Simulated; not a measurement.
Bonds to the group Y in adamantane-like cage (HGe)3(YGe)O6. Gas-phase values, no solvent. Each species was relaxed from one start; no search for lower structures was made at this level. Strings in code marks are SMILES.

Computed with B3LYP-D3(BJ)/def2-SVP // PBE0-D3(BJ)/def2-SVP. All candidates: neutral, multiplicity 1. B3LYP has the VWN-RPA correlation part, as in Gaussian.

```yaml
HOMO–LUMO gap: 8.05 eV
LUMO: -0.26 eV
dipole_moment: 1.47 D
```

Identify which member has these values.
(A) adamantane-like cage (HGe)3(ethylGe)O6
(B) adamantane-like cage (HGe)3(trifluoromethylGe)O6
(C) adamantane-like cage (HGe)3(tert-butylGe)O6
(D) adamantane-like cage (HGe)3(phenylGe)O6

A, adamantane-like cage (HGe)3(ethylGe)O6. The others give adamantane-like cage (HGe)3(tert-butylGe)O6: 7.71 eV, -0.28 eV, 1.54 D; adamantane-like cage (HGe)3(phenylGe)O6: 6.32 eV, -1.09 eV, 1.79 D; adamantane-like cage (HGe)3(trifluoromethylGe)O6: 8.01 eV, -0.75 eV, 2.00 D
